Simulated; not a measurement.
Ideal-gas functions of BrClH$_{2}$OSi, SMILES `O[SiH](Cl)Br` at 298.15 K and 1 bar, from a frequency run at PBE0-D4/def2-TZVP.

Molar mass 161.46 g/mol, point group C1 (symmetry number 1), electronic degeneracy 1, moments of inertia 118.123, 331.197, 423.739 u Å². Harmonic wavenumbers (cm⁻¹, unscaled): 153, 171, 267, 292, 429, 561, 775, 795, 862, 956, 2312, 3912.

Use S(trans) = R[1.5 ln M + 2.5 ln T − 1.1517]; rotational temperatures θ = 24.2544 K / I; S(rot) = R[ln(√π/σ · √(T³/θAθBθC)) + 1.5]; for each mode x = 1.438777 ν̃/T, S = R[x/(eˣ − 1) − ln(1 − e⁻ˣ)] and H = RT x/(eˣ − 1); 1 cm⁻¹ = 0.0119627 kJ/mol; R = 8.31446 J/(mol·K).

By hand: the entropy, in J/(mol·K).

Translation 172.3. Rotation: θ = 0.2053, 0.0732, 0.0572 K, giving 117.6. Vibration, mode by mode: 11.02, 10.14, 6.76, 6.12, 3.61, 2.18, 0.96, 0.88, 0.68, 0.47, 0.00, 0.00, in all 42.8. Electronic 0.0. Sum 332.7 J/(mol·K).

By hand: H − E and G − E in kJ/mol, counted from the electronic energy.

Zero-point energy ½ × 11485 × 0.0119627 = 68.7; thermal vibration 7.6; translation, rotation and pV give 4 RT = 9.9. H − E = 86.2 kJ/mol, and G − E = 86.2 − 298.15 × 332.7/1000 = -13.0 kJ/mol.

Vibration gives 13 % of the entropy. The sum counts one conformer and one mirror image; others add a mixing term.

Wall times of runs on this molecule (6 atoms): PBE0-D4/def2-TZVP relaxation, 36 s; PBE0-D4/def2-TZVP vibrational analysis, 2.2 min. They ran on 2 threads (processor not recorded). The program was a development build.
